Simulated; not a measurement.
Reactions of H6SeSi2 (`[SiH3][SiH2][SeH]`).

Calculated with an electronic-structure code (gas phase, PBE0-D4/def2-TZVP geometries, no zero-point term in ΔE). CCSD(T)/CBS is the MP2 limit (def2-TZVPP, def2-QZVPP) plus CCSD(T) − MP2 in def2-TZVPP, frozen cores. This one scheme is used for every species. For Se outer-core shells are correlated without core-valence functions, which leaves a few kJ/mol of doubt a bond. Scalar relativity is left out up to krypton. One conformer a species, not always the lowest.

| reaction | CCSD(T)/CBS(def2) (kJ/mol) |
| --- | --- |
| `[SiH3][SiH2][SeH]` + `CBO[SiH](N)F` → `N[SiH](F)[SeH]` + `CBO[SiH2][SiH3]` | 38 |
| `[SiH3][SiH2][SeH]` + `C1=C[SiH2]1` → `[SiH3]C1=C[SiH2]1` + `[SiH3][SeH]` | -15 |
| `[SiH3][SiH2][SeH]` + `[OH][AlH2]` → `[OH][AlH][SiH3]` + `[SiH3][SeH]` | -1 |
| `[SiH3][SiH2][SeH]` + `N[SiH2]C(=O)O` → `O=C(O)[SiH2][SeH]` + `N[SiH2][SiH3]` | 17 |
| `[SiH3][SiH2][SeH]` + CH₃SH → `CS[SiH2][SeH]` + SiH₄ | -60 |
| `[SiH3][SiH2][SeH]` + `CC(F)S` → `CC(F)S[SiH3]` + `[SiH3][SeH]` | ? |
| `[SiH3][SiH2][SeH]` + `OCF` → `FCO[SiH2][SiH3]` + H₂Se | -10 |
| `[SiH3][SiH2][SeH]` + `CC1N[SiH2]1` → `CC1[SiH2]N1[SiH3]` + `[SiH3][SeH]` | -63 |
| `[SiH3][SiH2][SeH]` + `OCF` → `FCO[SiH2][SeH]` + SiH₄ | ? |
| `[SiH3][SiH2][SeH]` + `O[SiH2][SiH3]` → `O[SiH]([SiH3])[SeH]` + `[SiH3][SiH3]` | ? |

(1) Fill in the missing values. (Estimate.)

Largest T1 diagnostic: 0.015, for `N[SiH2]C(=O)O`.

Answers

(1) The program gave: `[SiH3][SiH2][SeH]` + `CC(F)S` → `CC(F)S[SiH3]` + `[SiH3][SeH]`: -45.5 kJ/mol; `[SiH3][SiH2][SeH]` + `OCF` → `FCO[SiH2][SeH]` + SiH₄: -90.8 kJ/mol; `[SiH3][SiH2][SeH]` + `O[SiH2][SiH3]` → `O[SiH]([SiH3])[SeH]` + `[SiH3][SiH3]`: -15.0 kJ/mol.

Wall times of runs on species here (3 to 14 atoms): PBE0-D4/def2-TZVPP single point (26 runs), 0.35 to 7.5 s each on 2 to 4 threads, plus one NVIDIA H100 GPU for one of the runs; CCSD(T)/def2-TZVPP single point (26 runs), 1 s to 18 min each on 2 to 4 threads, plus one NVIDIA H100 GPU for 3 of the runs. They ran on various AMD EPYC, Arm Neoverse and Intel Xeon processors (where recorded). Some hosts and some GPUs were shared, and the program was a development build.
